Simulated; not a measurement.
def2 core potentials replace the inner electrons of Sn.

Cartesian coordinates (Å):
```xyz
34

Sn    -2.2104     0.7176     0.7650
Si    -0.6717    -0.6716     2.3168
Si    -0.6190     2.1327    -0.7124
Sn     0.7176    -2.2104     0.7650
Si     0.7048     0.7048    -2.0377
Si     2.1327    -0.6190    -0.7124
Si    -3.5641    -0.8431    -0.7971
Si    -2.0874    -2.0873    -2.1447
Si    -0.8432    -3.5641    -0.7971
Si    -0.6662    -0.6662    -3.3812
Si     0.7659     0.7659     3.4999
Si     0.7428     3.4591     0.6733
Si     2.0765     2.0765     2.0396
Si     3.4591     0.7428     0.6733
H     -3.2504     1.7595     1.6847
H     -1.4968    -1.4968     3.2772
H     -1.4394     3.0069    -1.6332
H      1.7595    -3.2504     1.6847
H      1.5580     1.5580    -2.9510
H      3.0069    -1.4395    -1.6332
H     -4.4654    -0.0076    -1.6722
H     -4.4292    -1.7792     0.0103
H     -2.8985    -2.8985    -3.1316
H     -0.0076    -4.4654    -1.6722
H     -1.7792    -4.4292     0.0103
H      0.2089    -1.5178    -4.2688
H     -1.5178     0.2090    -4.2688
H     -0.0405     1.6865     4.3839
H      1.6865    -0.0405     4.3839
H     -0.1231     4.3450     1.5352
H      1.6429     4.3415    -0.1572
H      2.9609     2.9609     2.8898
H      4.3450    -0.1232     1.5352
H      4.3415     1.6429    -0.1572
```
Charge 0, multiplicity 1.

**Question.** Estimate the dipole moment, vertical ionisation energy (Delta-SCF) and HOMO that the program with PBE0-D3(BJ)/def2-SVP // PBE-D3(BJ)/def2-SVP returns for this input.

**Answer.** 
| Item | Result |
|---|---|
| dipole moment | 0.32 D |
| vertical ionisation energy (Delta-SCF) | 8.32 eV |
| HOMO | -7.19 eV |
